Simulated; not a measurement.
The numbers below are computed, except where a source is named.
The osmium ion Os14+, configuration [Kr] 4d10 4f14 5s2. Code: a radial shooting solver on a logarithmic mesh with Libxc functionals. Model: Dirac Kohn-Sham, relativistic LDA (MacDonald-Vosko exchange, VWN5 correlation), spin-unpolarised, spherical densities, finite nucleus; Fermi nuclear charge, rms radius 5.4126 fm.

Normalised radial functions P(r) = r R(r) (large component), r in bohr:

```
   r/bohr * 4p3/2, o 4d3/2, + 4d5/2 (the largest magnitude, 1.7, reaches the edge; | marks zero, & curves that meet)
0.0006627                             &
0.0007593                             &
0.0008699                             &
0.0009887                             &
 0.001133                             &
 0.001298                             &
 0.001487                             &
 0.001703                             &
 0.001952                             &
 0.002218                             &
 0.002541                             &
 0.002911                             &
 0.003336                             &
 0.003821                             &*
 0.004378                             &*
 0.004976                             &*
 0.005701                             &*
 0.006531                             &*
 0.007483                             & *
 0.008573                             & *
 0.009822                             &  *
  0.01116                             &  *
  0.01279                             &   *
  0.01465                             &    *
  0.01679                             |&    *
  0.01923                             |&     *
  0.02186                             |&      *
  0.02504                             |+o      *
  0.02869                             | &       *
  0.03287                             |  &       *
  0.03766                             |   &      *
  0.04315                             |    &     *
  0.04904                             |     +o  *
  0.05618                             |       &
  0.06437                             |     *  +o
  0.07375                             | *        +o
  0.08449                           * |            &
   0.0968                       *     |             &
     0.11                  *          |              &
    0.126               *             |             &
   0.1444             *               |            &
   0.1654              *              |        o+
   0.1895                  *          |   o+
   0.2154                        *  o +
   0.2468                     o+      |  *
   0.2828              o+             |          *
    0.324         &                   |                  *
   0.3712     &                       |                        *
   0.4252   o+                        |                          *
   0.4833    &                        |                         *
   0.5537       &                     |                      *
   0.6344           &                 |                 *
   0.7268               +o            |           *
   0.8327                   +o        |       *
    0.954                       &     |   *
    1.084                          &  | *
    1.242                           & |*
    1.423                            &*
     1.63                             &
    1.868                             &
     2.14                             &
    2.432                             &
    2.787                             &
    3.193                             &
```

4p3/2: eigenvalue -714.30 eV, 2 radial nodes at r = 0.0798, 0.236 bohr, <r> = 0.469 bohr, 90 % of the charge inside 0.680 bohr. 4d3/2: eigenvalue -547.22 eV, 1 radial node at r = 0.208 bohr, <r> = 0.479 bohr, 90 % of the charge inside 0.716 bohr. 4d5/2: eigenvalue -532.54 eV, 1 radial node at r = 0.213 bohr, <r> = 0.490 bohr, 90 % of the charge inside 0.732 bohr.

The calculation behind this took 0.15 s (wall time) on one thread (processor not recorded).
